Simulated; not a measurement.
# Ligand exchange: CuBr + GeH3(NH2) → CuNH2 + GeH3Br

Gas-phase species: CuBr (copper(i) bromide), singlet; GeH3(NH2), singlet; CuNH2 `[NH2][Cu]`, singlet; GeH3Br `[GeH3][Br]`, singlet. The partners trade Br for NH2: Cu–Br and Ge–NH2 bonds give way to Cu–NH2 and Ge–Br.

Shapes, held fixed at every level: PBE0-D4/def2-TZVP. Programs: an electronic-structure code. The zero-point and thermal change to 298 K, harmonic and unscaled (PBE0-D4/def2-TZVP), is -3.6 kJ/mol.

| level | kind | ΔH(298 K) (kJ/mol) | core time (sum over the molecules) |
| --- | --- | --- | --- |
| HF/def2-SVP | Hartree–Fock | +160.2 | – |
| HF/def2-TZVPP | Hartree–Fock | +148.0 | – |
| SPW92/def2-TZVPP | LDA | +57.8 | 6.9 s |
| PBE-D4/def2-TZVPP | GGA | +56.4 | 12 s |
| r2SCAN-D4/def2-TZVPP | meta-GGA | +68.6 | 22 s |
| BHLYP-D4/def2-TZVPP | global hybrid | +106.1 | 15 s |
| wB97M-V/def2-TZVPP | range-separated hybrid | +88.9 | 54 s |
| wB97X-V/def2-TZVPP | range-separated hybrid | +91.6 | 35 s |

wB97X-V/def2-TZVPP gives ΔH(298 K) = +91.6 kJ/mol; the levels span +56.4 to +160.2. The median of the levels is +90.2. No measured value is set beside it here. Relativity is left out for Br, Cu, Ge. Core time is wall time times threads, on shared x86 and Arm servers, and rough.

Cost: 36 timed runs behind this (inputs of 2 to 7 atoms) took 0.4 to 38 s of wall time each (median 2.5 s), on 2 to 4 threads of AMD EPYC 7R13 or Arm Neoverse V2 (where recorded). Some hosts were shared, so the times are rough. The program was a development build.
